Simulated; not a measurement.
Q: Ionisation ladder of uranium, from U LIX to U LXXI. Each ion is in the ground configuration listed by NIST, and IE = E(next ion) - E(this ion). Method: scalar-relativistic Kohn-Sham, PBE, spin-polarised, spherical densities, finite nucleus; open shells are filled with parallel spins first (spin-orbit coupling, left out, can overturn this in heavy ions); Fermi nuclear charge, rms radius 5.8571 fm; computed with a radial shooting solver on a logarithmic mesh with Libxc functionals.

| species | configuration | IE, Delta-SCF (eV) | <r> HOMO (bohr) |
|---|---|---|---|
| U LIX | [Ar] 3d10 4s2 4p4 | 3831.9 | 0.302 |
| U LX | [Ar] 3d10 4s2 4p3 | 3925.1 | 0.301 |
| U LXI | [Ar] 3d10 4s2 4p2 | 3999.2 | 0.299 |
| U LXII | [Ar] 3d10 4s2 4p1 | ? | 0.298 |
| U LXIII | [Ar] 3d10 4s2 | 4536.1 | 0.285 |
| U LXIV | [Ar] 3d10 4s1 | ? | 0.284 |
| U LXV | [Ar] 3d10 | ? | 0.134 |
| U LXVI | [Ar] 3d9 | 7643.2 | 0.133 |
| U LXVII | [Ar] 3d8 | 7813.2 | 0.132 |
| U LXVIII | [Ar] 3d7 | ? | 0.131 |
| U LXIX | [Ar] 3d6 | 8155.1 | 0.131 |
| U LXX | [Ar] 3d5 | 8376.0 | 0.130 |
| U LXXI | [Ar] 3d4 | 8553.3 | 0.129 |

Estimate the withheld Delta-SCF values.

A: U LXII: 4072.5 eV (NIST 4299); U LXIV: 4620.9 eV (NIST 4598); U LXV: 7474.0 eV (NIST 7393); U LXVIII: 7984.0 eV (NIST 7910).

Timing: 14 timed runs behind this took 0.13 to 3.7 s of wall time each (median 0.15 s), on one thread (processor not recorded).
